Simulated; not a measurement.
Fm+, 99 electrons, occupied as [Rn] 5f11 7s2 (not the ground configuration).

Method: Dirac Kohn-Sham, PBEsol, spin-unpolarised, spherical densities, point nucleus; open shells fill j = l - 1/2 first; computed with a radial shooting solver on a logarithmic mesh with Libxc functionals.

Energy parts (hartree):
part                       energy
total                 -34914.6905
kinetic                45281.6442
electron-nucleus      -92458.4123
Hartree                12814.8949
exchange-correlation    -552.8173

Orbitals (lengths in bohr, moments of r in powers of bohr):
[
 {"orbital": "1s1/2", "occ.": "2", "eigenvalue (hartree)": "-5238.094", "<r^2>": "0.0002040", "<r>": "0.01197", "small-component weight": "1.56e-01"},
 {"orbital": "2s1/2", "occ.": "2", "eigenvalue (hartree)": "-1010.993", "<r^2>": "0.002965", "<r>": "0.04937", "small-component weight": "3.74e-02"},
 {"orbital": "2p1/2", "occ.": "2", "eigenvalue (hartree)": "-976.8408", "<r^2>": "0.002004", "<r>": "0.03949", "small-component weight": "3.75e-02"},
 {"orbital": "2p3/2", "occ.": "4", "eigenvalue (hartree)": "-761.7353", "<r^2>": "0.003161", "<r>": "0.05090", "small-component weight": "3.05e-02"},
 {"orbital": "3s1/2", "occ.": "2", "eigenvalue (hartree)": "-262.0659", "<r^2>": "0.01929", "<r>": "0.1292", "small-component weight": "1.30e-02"},
 {"orbital": "3p1/2", "occ.": "2", "eigenvalue (hartree)": "-246.6580", "<r^2>": "0.01718", "<r>": "0.1208", "small-component weight": "1.29e-02"},
 {"orbital": "3p3/2", "occ.": "4", "eigenvalue (hartree)": "-196.0101", "<r^2>": "0.02322", "<r>": "0.1412", "small-component weight": "1.08e-02"},
 {"orbital": "3d3/2", "occ.": "4", "eigenvalue (hartree)": "-172.6696", "<r^2>": "0.01723", "<r>": "0.1211", "small-component weight": "1.07e-02"},
 {"orbital": "3d5/2", "occ.": "6", "eigenvalue (hartree)": "-162.9563", "<r^2>": "0.01880", "<r>": "0.1270", "small-component weight": "1.03e-02"},
 {"orbital": "4s1/2", "occ.": "2", "eigenvalue (hartree)": "-70.18511", "<r^2>": "0.08796", "<r>": "0.2788", "small-component weight": "4.86e-03"},
 {"orbital": "4p1/2", "occ.": "2", "eigenvalue (hartree)": "-63.10204", "<r^2>": "0.08689", "<r>": "0.2760", "small-component weight": "4.75e-03"},
 {"orbital": "4p3/2", "occ.": "4", "eigenvalue (hartree)": "-49.34845", "<r^2>": "0.1126", "<r>": "0.3149", "small-component weight": "3.95e-03"},
 {"orbital": "4d3/2", "occ.": "4", "eigenvalue (hartree)": "-38.41968", "<r^2>": "0.1096", "<r>": "0.3085", "small-component weight": "3.74e-03"},
 {"orbital": "4d5/2", "occ.": "6", "eigenvalue (hartree)": "-35.98322", "<r^2>": "0.1174", "<r>": "0.3196", "small-component weight": "3.55e-03"},
 {"orbital": "4f5/2", "occ.": "6", "eigenvalue (hartree)": "-21.57715", "<r^2>": "0.1062", "<r>": "0.3023", "small-component weight": "3.21e-03"},
 {"orbital": "4f7/2", "occ.": "8", "eigenvalue (hartree)": "-20.90036", "<r^2>": "0.1098", "<r>": "0.3076", "small-component weight": "3.13e-03"},
 {"orbital": "5s1/2", "occ.": "2", "eigenvalue (hartree)": "-16.47799", "<r^2>": "0.3591", "<r>": "0.5665", "small-component weight": "1.69e-03"},
 {"orbital": "5p1/2", "occ.": "2", "eigenvalue (hartree)": "-13.56588", "<r^2>": "0.3831", "<r>": "0.5838", "small-component weight": "1.59e-03"},
 {"orbital": "5p3/2", "occ.": "4", "eigenvalue (hartree)": "-9.99398", "<r^2>": "0.4974", "<r>": "0.6655", "small-component weight": "1.28e-03"},
 {"orbital": "5d3/2", "occ.": "4", "eigenvalue (hartree)": "-5.79571", "<r^2>": "0.6005", "<r>": "0.7271", "small-component weight": "1.06e-03"},
 {"orbital": "5d5/2", "occ.": "6", "eigenvalue (hartree)": "-5.26780", "<r^2>": "0.6473", "<r>": "0.7548", "small-component weight": "9.95e-04"},
 {"orbital": "5f5/2", "occ.": "6", "eigenvalue (hartree)": "-0.68000", "<r^2>": "1.368", "<r>": "1.059", "small-component weight": "5.43e-04"},
 {"orbital": "5f7/2", "occ.": "5", "eigenvalue (hartree)": "-0.60418", "<r^2>": "1.470", "<r>": "1.095", "small-component weight": "5.15e-04"},
 {"orbital": "6s1/2", "occ.": "2", "eigenvalue (hartree)": "-2.64268", "<r^2>": "1.724", "<r>": "1.242", "small-component weight": "4.15e-04"},
 {"orbital": "6p1/2", "occ.": "2", "eigenvalue (hartree)": "-1.76822", "<r^2>": "2.140", "<r>": "1.379", "small-component weight": "3.34e-04"},
 {"orbital": "6p3/2", "occ.": "4", "eigenvalue (hartree)": "-1.19914", "<r^2>": "3.057", "<r>": "1.646", "small-component weight": "2.32e-04"},
 {"orbital": "7s1/2", "occ.": "2", "eigenvalue (hartree)": "-0.40792", "<r^2>": "12.11", "<r>": "3.288", "small-component weight": "5.58e-05"}
]

The highest occupied level is 7s1/2 at -11.100 eV. Summed over all electrons, <r^2> = 73.32 bohr^2, which gives a Langevin (diamagnetic) susceptibility term of -58.1 x 10^-6 cm^3/mol.

Run time: the run behind this took 0.31 s of wall time on one thread of Arm Neoverse N1. The host was shared, so the time is rough.
